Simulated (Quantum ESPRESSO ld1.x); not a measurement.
Ac2+, configuration [Rn] 7s1.

All-electron calculation, scalar-relativistic Kohn-Sham, exchange-only LDA, spin-polarised, spherical densities, point nucleus; open shells are filled with parallel spins first. Program: ld1.x of Quantum ESPRESSO 7.5.

Energy parts (hartree):
part                  energy
total             -25680.875
kinetic            29840.107
electron-nucleus  -64684.593
Hartree             9585.660
exchange            -422.049

Orbitals (lengths in bohr, moments of r in powers of bohr; <r^-3> diverges for s and p1/2; r(90%) holds 90 % of the orbital's charge):
| orbital | occ. | eigenvalue (hartree) | <r^2> | <r^-3> | <r^4> | r(90%) |
|---|---|---|---|---|---|---|
| 1s up | 1 | -3934.20 | 0.0002870 | - | 2.330e-07 | 0.0264 |
| 1s down | 1 | -3934.20 | 0.0002870 | - | 2.330e-07 | 0.0264 |
| 2s up | 1 | -726.679 | 0.004308 | - | 0.00003244 | 0.0939 |
| 2s down | 1 | -726.679 | 0.004308 | - | 0.00003244 | 0.0939 |
| 2p up | 3 | -610.246 | 0.003793 | 41300 | 0.00002867 | 0.0910 |
| 2p down | 3 | -610.246 | 0.003793 | 41300 | 0.00002867 | 0.0910 |
| 3s up | 1 | -181.530 | 0.02762 | - | 0.001150 | 0.228 |
| 3s down | 1 | -181.529 | 0.02762 | - | 0.001150 | 0.228 |
| 3p up | 3 | -148.943 | 0.02928 | 9887 | 0.001342 | 0.238 |
| 3p down | 3 | -148.943 | 0.02928 | 9887 | 0.001342 | 0.238 |
| 3d up | 5 | -119.255 | 0.02433 | 1131 | 0.001032 | 0.223 |
| 3d down | 5 | -119.254 | 0.02433 | 1131 | 0.001032 | 0.223 |
| 4s up | 1 | -45.4098 | 0.1288 | - | 0.02376 | 0.483 |
| 4s down | 1 | -45.4095 | 0.1288 | - | 0.02376 | 0.483 |
| 4p up | 3 | -34.7555 | 0.1494 | 2552 | 0.03265 | 0.524 |
| 4p down | 3 | -34.7552 | 0.1494 | 2552 | 0.03265 | 0.524 |
| 4d up | 5 | -23.5628 | 0.1641 | 263.8 | 0.04170 | 0.559 |
| 4d down | 5 | -23.5624 | 0.1641 | 263.8 | 0.04170 | 0.559 |
| 4f up | 7 | -11.5120 | 0.1689 | 57.68 | 0.05194 | 0.591 |
| 4f down | 7 | -11.5117 | 0.1689 | 57.68 | 0.05194 | 0.591 |
| 5s up | 1 | -10.1161 | 0.5693 | - | 0.4565 | 1.01 |
| 5s down | 1 | -10.1154 | 0.5693 | - | 0.4564 | 1.01 |
| 5p up | 3 | -6.89188 | 0.7272 | 575.2 | 0.7603 | 1.15 |
| 5p down | 3 | -6.89096 | 0.7271 | 575.3 | 0.7601 | 1.15 |
| 5d up | 5 | -3.40531 | 1.052 | 46.71 | 1.694 | 1.41 |
| 5d down | 5 | -3.40395 | 1.052 | 46.72 | 1.692 | 1.41 |
| 6s up | 1 | -1.96175 | 2.837 | - | 11.55 | 2.27 |
| 6s down | 1 | -1.95845 | 2.822 | - | 11.38 | 2.26 |
| 6p up | 3 | -1.20121 | 4.306 | 91.25 | 27.48 | 2.82 |
| 6p down | 3 | -1.19257 | 4.213 | 93.01 | 26.02 | 2.78 |
| 7s up | 1 | -0.53409 | 15.42 | - | 332.8 | 5.26 |
| 6d up | 0 | -0.50529 | 10.15 | 4.026 | 162.0 | 4.43 |
| 7s down | 0 | -0.47886 | 15.07 | - | 325.3 | 5.23 |
| 6d down | 0 | -0.47033 | 9.376 | 4.551 | 139.2 | 4.24 |
| 7p up | 0 | -0.37182 | 23.72 | 16.02 | 786.6 | 6.52 |
| 7p down | 0 | -0.31413 | 25.30 | 15.04 | 929.3 | 6.82 |

The highest occupied level is 7s up at -14.533 eV. Summed over all electrons, <r^2> = 68.32 bohr^2, which gives a Langevin (diamagnetic) susceptibility term of -54.1 x 10^-6 cm^3/mol. The density falls to 0.001 e/bohr^3 at r = 4.55 bohr. Spin moment in Bohr magnetons: 1. For comparison, the ionisation energy in NIST's Atomic Spectra Database is 17.44 eV (semi-empirical). In exact Kohn-Sham theory the highest level is minus the ionisation energy, but local and semilocal functionals leave it too shallow, through self-interaction and a potential that decays too fast; potentials with the right tail come closer.

Beside tabulated values, note that scalar-relativistic runs lack spin-orbit coupling.

Cost: the calculation behind this took 0.97 s of wall time on one thread (processor not recorded).
